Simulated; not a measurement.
All-electron atom: Db3+ in [Rn] 5f14 6d1 7s1 (not the ground configuration). Calculated with a radial shooting solver on a logarithmic mesh with Libxc functionals: scalar-relativistic Kohn-Sham, PBE, spin-unpolarised, spherical densities, finite nucleus; Fermi nuclear charge, rms radius 5.96 fm (estimated from 0.836 A^(1/3) + 0.57 fm).

Radial electron density D(r) = 4 pi r^2 rho(r):

```
   r/bohr * D(r) (the largest magnitude, 215, reaches the edge; | marks zero)
 0.001656 |                   *
 0.001928 |                      *
 0.002245 |                         *
 0.002634 |                            *
 0.003067 |                               *
  0.00357 |                                  *
 0.004189 |                                     *
 0.004877 |                                       *
 0.005678 |                                        *
 0.006663 |                                        *
 0.007757 |                                       *
  0.00903 |                                      *
   0.0106 |                                    *
  0.01234 |                                  *
  0.01436 |                                  *
  0.01685 |                                    *
  0.01962 |                                       *
  0.02284 |                                            *
   0.0268 |                                                  *
   0.0312 |                                                     *
  0.03633 |                                                      *
  0.04263 |                                                   *
  0.04963 |                                              *
  0.05777 |                                           *
   0.0678 |                                            *
  0.07893 |                                                *
  0.09189 |                                                     *
   0.1078 |                                                    *
   0.1255 |                                              *
   0.1461 |                                      *
   0.1715 |                                   *
   0.1996 |                                     *
   0.2324 |                                        *
   0.2727 |                                     *
   0.3175 |                            *
   0.3696 |                   *
   0.4338 |               *
    0.505 |               *
   0.5879 |               *
   0.6899 |             *
   0.8032 |          *
    0.935 |       *
    1.097 |     *
    1.277 |   *
    1.487 |  *
    1.745 | *
    2.032 |*
    2.365 *
    2.775 *
    3.231 *
    3.761 *
    4.414 *
    5.139 *
    5.982 *
     7.02 *
```

D(r) has 5 maxima, at r = 0.00635, 0.0346, 0.0995, 0.236, 0.543 bohr, and minima at 0.0138, 0.0611, 0.171, 0.466 bohr, inside which lie 1.79, 10.60, 30.38, 63.11 electrons.

Run time: the run behind this took 0.21 s of wall time on one thread (processor not recorded).
